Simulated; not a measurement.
Input: A basis named .json is the Basis Set Exchange file of that set.

Input:
```yaml
crystal:
  periodic: [false, false, false]
  atoms:
    - {symbol: As, position_ang: [0.01441546, 0.01990738, 0.05382047]}
    - {symbol: H, position_ang: [-0.74881584, -1.03350634, -0.75816386]}
    - {symbol: H, position_ang: [-1.19082544, 1.15022297, -0.50923401]}
    - {symbol: H, position_ang: [1.46393108, -0.77366026, -0.50867770]}
basis:
  gaussian:
    orbitals: def2-QZVPP.json
    fitting: {mean_field: def2-universal-jkfit, correlation: def2-QZVPP-RIFIT.json}
total_charge: -1
magnetization: {spin_polarized: true, initial_magnetization: 1}
correlation: {method: mp2, electrons: outside_noble_gas}
```

Question: Which total energy does the run end on?

Answer: -2236.08328 Eh (RI-MP2/def2-QZVPP). The basis has 179 functions.
